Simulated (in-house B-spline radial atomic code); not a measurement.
Ionisation energies along the 57-electron series, configuration [Kr] 4d10 4f11, as differences of self-consistent energies. NIST's values go from ground level to ground level; the uncertainty of those that are theory runs from under 0.1 % in few-electron ions to several per cent in heavy many-electron ones. Computed with a B-spline radial code for spherical atoms: non-relativistic Hartree-Fock, average of the configuration, point nuclei.

This level leaves out relativity, spin-orbit splitting included, which matters for heavy ions.

| ion | configuration after | ionisation energy (eV) | IE/(q+1)² (eV) | -ε less Coulomb ΔSCF (eV) | tabulated value (eV) | tabulated kind | computed minus tabulated (eV) |
| --- | --- | --- | --- | --- | --- | --- | --- |
| Ac32+ | [Kr] 4d10 4f10 | 1291.0 | 1.1855 | 3.8311 | 1240 | tabulated theory | 51.0 |
| Th33+ | [Kr] 4d10 4f10 | ? | ? | ? | ? | tabulated theory | ? |
| Pa34+ | [Kr] 4d10 4f10 | ? | ? | ? | ? | tabulated theory | ? |
| U35+ | [Kr] 4d10 4f10 | 1511.5 | 1.1663 | 3.8552 | 1440 | tabulated theory | 71.5 |
| Np36+ | [Kr] 4d10 4f10 | 1588.5 | 1.1603 | 3.8628 | 1510 | tabulated theory | 78.5 |
| Pu37+ | [Kr] 4d10 4f10 | 1667.2 | 1.1546 | 3.8701 | 1580 | tabulated theory | 87.2 |
| Am38+ | [Kr] 4d10 4f10 | 1747.7 | 1.149 | 3.8773 | 1650 | tabulated theory | 97.7 |

(1) Fill in the row of Th33+.

(2) Fill in the row of Pa34+.

## Answers

(1) ionisation energy (eV): 1362.8; IE/(q+1)² (eV): 1.1789; -ε less Coulomb ΔSCF (eV): 3.8394; tabulated value (eV): 1310; computed minus tabulated (eV): 52.8.

(2) ionisation energy (eV): 1436.3; IE/(q+1)² (eV): 1.1725; -ε less Coulomb ΔSCF (eV): 3.8474; tabulated value (eV): 1370; computed minus tabulated (eV): 66.3.

Timing: 14 timed runs behind this took 0.05 to 0.15 s of wall time each (median 0.08 s), on one thread (processor not recorded).
